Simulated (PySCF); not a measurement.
Intended: H$_{5}$PSi, charge +1, doublet, at a GFN2-xTB geometry (a state made from the parent by changing its charge; the spin is typed, not shown lowest), PBE0/cc-pVDZ (PySCF).

Here is a job for PySCF.
```python
from pyscf import gto, scf, dft

mol = gto.Mole()
mol.atom = '''
Si   -2.25922786    0.24741487    0.21911346
P     2.16824184   -0.20952886   -0.32295438
H    -3.14044748   -1.73432675   -1.48318358
H    -2.56200182    2.86814398   -0.58154143
H    -2.46810955   -0.25599043    2.93055044
H     3.38616961   -2.51251906   -0.02766217
H     3.88995174    1.31381727    0.93856381
'''
mol.basis = 'cc-pvdz'
mol.charge = 1
mol.spin = 1
mol.verbose = 4
mol.build()

mf = dft.UKS(mol)
mf.xc = 'pbe0'
mf.kernel()
mf.analyze()
```

Output, abridged:

```
spin_pop of  2 H 2pz      -0.00000
spin_pop of  3 H 1s        0.12406
spin_pop of  3 H 2s        0.00078
spin_pop of  3 H 2px      -0.00000
spin_pop of  3 H 2py       0.00001
spin_pop of  3 H 2pz      -0.00000
spin_pop of  4 H 1s       -0.05995
spin_pop of  4 H 2s       -0.00020
spin_pop of  4 H 2px      -0.00000
spin_pop of  4 H 2py      -0.00000
spin_pop of  4 H 2pz      -0.00001
spin_pop of  5 H 1s        0.08578
spin_pop of  5 H 2s        0.00043
spin_pop of  5 H 2px      -0.00000
spin_pop of  5 H 2py      -0.00002
spin_pop of  5 H 2pz       0.00000
spin_pop of  6 H 1s        0.08737
spin_pop of  6 H 2s        0.00044
spin_pop of  6 H 2px      -0.00001
spin_pop of  6 H 2py      -0.00001
spin_pop of  6 H 2pz      -0.00000
 ** Mulliken Spin Density (per atom)  **
spin density of  0 Si =      0.02053
spin density of  1 P =      0.65879
spin density of  2 H =      0.08201
spin density of  3 H =      0.12485
spin density of  4 H =     -0.06016
spin density of  5 H =      0.08619
spin density of  6 H =      0.08779
 ** Mulliken pop alpha/beta on meta-lowdin orthogonal AOs **
 ** Mulliken pop       alpha | beta **
In total            17.00000 | 16.00000
 ** Mulliken atomic charges   ( Nelec_alpha | Nelec_beta ) **
charge of  0Si =      0.39873  (     6.81090      6.79037 )
charge of  1P =      0.07296  (     7.79292      7.13413 )
charge of  2H =      0.12583  (     0.47809      0.39608 )
charge of  3H =      0.11907  (     0.50289      0.37804 )
charge of  4H =      0.11554  (     0.41215      0.47231 )
charge of  5H =      0.08347  (     0.50136      0.41517 )
charge of  6H =      0.08441  (     0.50169      0.41390 )

WARN: System has nonzero charge 1; the dipole moment is origin-dependent.
Location of origin: [0. 0. 0.]

Dipole moment(X, Y, Z, Debye): -5.33437,  0.46165,  0.70864
```

Q: Find the mistake and give the fix.

A: Coordinates in bohr were typed where the program reads ångström. The run doesn't converge: `SCF not converged.`. Mend: convert the coordinates to ångström or declare the unit.
```diff
 mol.atom = '''
-Si   -2.25922786    0.24741487    0.21911346
-P     2.16824184   -0.20952886   -0.32295438
-H    -3.14044748   -1.73432675   -1.48318358
-H    -2.56200182    2.86814398   -0.58154143
-H    -2.46810955   -0.25599043    2.93055044
-H     3.38616961   -2.51251906   -0.02766217
-H     3.88995174    1.31381727    0.93856381
+    Si   -1.19553190    0.13092631    0.11594985
+    P     1.14738417   -0.11087790   -0.17090010
+    H    -1.66185324   -0.91776619   -0.78486695
+    H    -1.35575298    1.51775643   -0.30773847
+    H    -1.30606733   -0.13546430    1.55078051
+    H     1.79188379   -1.32956783   -0.01463819
+    H     2.05847381    0.69524216    0.49666658
 '''
```
The mended run converges to -633.24939 Eh.
